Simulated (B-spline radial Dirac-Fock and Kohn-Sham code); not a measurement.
# Two-hole binding energies of Es⁷⁺

System: Es⁷⁺ in the configuration [Rn] 5f6.

Input of the calculation (task.json; shells as n, l, electrons):

```json
{"items": [{
  "Z": 99,
  "q": 7,
  "cfg": [[1, 0, 2], [2, 0, 2], [2, 1, 6], [3, 0, 2], [3, 1, 6], [3, 2, 10], [4, 0, 2], [4, 1, 6], [4, 2, 10], [4, 3, 14], [5, 0, 2], [5, 1, 6], [5, 2, 10], [5, 3, 6], [6, 0, 2], [6, 1, 6]],
  "A": 252,
  "rrms": 5.8505,
  "do": ["binding", "quiet", "double"]
}]}
```

Run with: `python xray_run.py task.json out`

Calculated with a radial atomic solver, using Dirac-Fock ΔSCF + Breit + QED. U is the two-hole binding energy less the two single-hole energies, the effective repulsion of the holes after relaxation. Each two-hole energy is an average over J within one jj subconfiguration.

```
          holes  E(a) (eV)  E(b) (eV)  E(ab) (eV)  U (eV)
   1s⁻¹ 3d3/2⁻¹   138513.2     4743.7    143422.2   165.3
        2p1/2⁻²    25986.8    25986.8     52476.9   503.4
   2s⁻¹ 3p1/2⁻¹    26915.1     6691.5           ?       ?
   2s⁻¹ 3d3/2⁻¹    26915.1     4743.7     31819.1   160.3
   2s⁻¹ 3d5/2⁻¹    26915.1     4495.4     31560.9   150.5
2p1/2⁻¹ 3p3/2⁻¹    25986.8     5394.2     31530.5   149.5
2p1/2⁻¹ 3d5/2⁻¹    25986.8     4495.4     30636.5   154.3
   2p3/2⁻¹ 3s⁻¹    20505.8     7113.6     27769.5   150.1
2p3/2⁻¹ 3d3/2⁻¹    20505.8     4743.7     25411.0   161.5
        3p3/2⁻²     5394.2     5394.2     10888.7   100.3
3d3/2⁻¹ 3d5/2⁻¹     4743.7     4495.4      9358.3   119.2
        3d5/2⁻²     4495.4     4495.4      9106.2   115.3
        4f7/2⁻²      671.0      671.0      1390.4    48.4
        5p3/2⁻²      387.5      387.5       801.4    26.3
```

Problem. Give the missing two-hole energy and U.

Solution. E(ab) = 33773.3 eV and U = 166.8 eV.

Run: 60 s of CPU time on 1 thread of Intel(R) Xeon(R) Platinum 8559C (shared host), peak memory 0.62 GiB.
